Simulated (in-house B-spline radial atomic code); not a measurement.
Whole-atom quantities along the 32-electron series, configuration [Ar] 3d10 4s2 4p2. Computed with an all-electron radial atomic-structure program (B-spline basis): non-relativistic Hartree-Fock, average of the configuration, point nuclei.

This level leaves out relativity, spin-orbit splitting included, which matters for heavy ions.

```
  ion   Z  E/Z² (Eh)  Σ<r²> (bohr²)  n(0)/Z³ (bohr⁻³)  Lamb diamagnetic shielding (ppm)  repulsion over attraction
 W42+  74    -2.5825         1.6268           0.71763                           7432.55                   0.087209
Re43+  75    -2.5891         1.5715           0.71801                           7543.53                   0.086159
Os44+  76    -2.5955         1.5191           0.71838                           7654.51                   0.085134
Ir45+  77    -2.6018         1.4692           0.71875                           7765.49                   0.084132
Pt46+  78    -2.6079         1.4217            0.7191                           7876.47                   0.083152
Au47+  79    -2.6139         1.3766           0.71945                           7987.44                   0.082194
Hg48+  80          ?              ?                 ?                                 ?                          ?
Tl49+  81          ?              ?                 ?                                 ?                          ?
Pb50+  82          ?              ?                 ?                                 ?                          ?
Bi51+  83    -2.6366          1.216           0.72077                           8431.33                   0.078569
Po52+  84    -2.6419         1.1803           0.72108                            8542.3                   0.077711
```

Problem. Fill in the row of Hg48+.

Solution. E/Z² (Eh): -2.6198; Σ<r²> (bohr²): 1.3335; n(0)/Z³ (bohr⁻³): 0.71979; Lamb diamagnetic shielding (ppm): 8098.42; repulsion over attraction: 0.081258.

Problem. Fill in the row of Tl49+.

Solution. E/Z² (Eh): -2.6255; Σ<r²> (bohr²): 1.2925; n(0)/Z³ (bohr⁻³): 0.72013; Lamb diamagnetic shielding (ppm): 8209.39; repulsion over attraction: 0.080342.

Problem. Fill in the row of Pb50+.

Solution. E/Z² (Eh): -2.6311; Σ<r²> (bohr²): 1.2534; n(0)/Z³ (bohr⁻³): 0.72045; Lamb diamagnetic shielding (ppm): 8320.36; repulsion over attraction: 0.079446.

Problem. With what power of Z does the column «Σ<r²> (bohr²)» change over this range?

Solution. A fit of the logarithm of its size against log Z from Z = 74 to 84 has slope -2.53. Unscreened non-relativistic hydrogenic orbitals would give -2.

Time and hardware: 11 timed runs behind this needed 0.04 to 0.07 s of wall time each (median 0.07 s), on one thread (processor not recorded).
